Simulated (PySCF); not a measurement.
Structure problem from calculated spectra and properties.

Formula: C5H4FN.

| Item | Value |
| --- | --- |
| NMR, other nuclei | isotropic shieldings of nuclei other than C and H, by class: -101 (1 N), 302 (1 F) ppm [GIAO PBE0/pcSseg-1] |
| Rotational structure | rotational constants A, B, C: 5.913, 2.649, 1.829 GHz [GFN2-xTB] |
| 13C NMR | chemical shifts (computed TMS as zero) by class: 169.3 (1 C), 151.1 (1 C), 144.5 (1 C), 129.3 (1 C), 128.7 (1 C) ppm [GIAO PBE0/pcSseg-1] |
| 1H NMR | chemical shifts (computed TMS as zero) by class: 8.90 (1 H), 8.79 (1 H), 7.64 (1 H), 7.45 (1 H) ppm [GIAO PBE0/pcSseg-1] |
| Dipole | 2.05 D [PBE0/pcSseg-1] |

Electronic properties: PySCF, gas phase, density fitting. Levels stand in brackets. Geometry: GFN2-xTB; no solvent, vibrations or thermal averaging. NMR values are class means; diastereotopic atoms form classes of their own.

Question: Give a SMILES that accounts for the data.

Answer: Numbering: `[F:1][c:2]1[cH:3][cH:4][cH:5][n:6][cH:7]1`. Its formula, C5H4FN, gives 4 degrees of unsaturation: 1 ring and 3 π bonds in the structure found (Kekulé form). 5 carbons fall into 5 classes; from least to most shielded: aromatic C–F carbon [C2] (169.3 ppm), aromatic CH next to a ring nitrogen [C5] (151.1 ppm), aromatic CH next to a ring nitrogen [C7] (144.5 ppm), aromatic CH carbon [C4] (129.3 ppm), aromatic CH carbon [C3] (128.7 ppm). Hydrogen classes from least to most shielded: 1 H on an aromatic CH next to a ring nitrogen, C7 (8.90 ppm), 1 H on an aromatic CH next to a ring nitrogen, C5 (8.79 ppm), 1 H on an aromatic CH carbon, C3 (7.64 ppm), 1 H on an aromatic CH carbon, C4 (7.45 ppm). The other shieldings belong to: -101 ppm, pyridine-type nitrogen [N6]; 302 ppm, aryl fluorine [F1]. The optimised geometry has point group Cs and is an asymmetric top. Structure: 3-fluoropyridine, `FC1=CC=CN=C1`. Computed isomers that give other values at the same levels: `Fc1ccccn1` (13C chemical shifts (computed TMS as zero) by class: 174.2 (1 C), 155.1 (1 C), 146.3 (1 C), 125.3 (1 C), 114.5 (1 C) ppm). The assignments are read from this structure; whether some other isomer fits the data as well wasn't checked.

Of two timed runs behind this (PBE0/pcSseg-1 NMR shielding; inputs of 11 atoms), the shorter took 16 s of wall time and the longer 24 s, on one thread of Intel Xeon at 2.3 GHz (where recorded). Some hosts were shared with other jobs, which can slow a run.
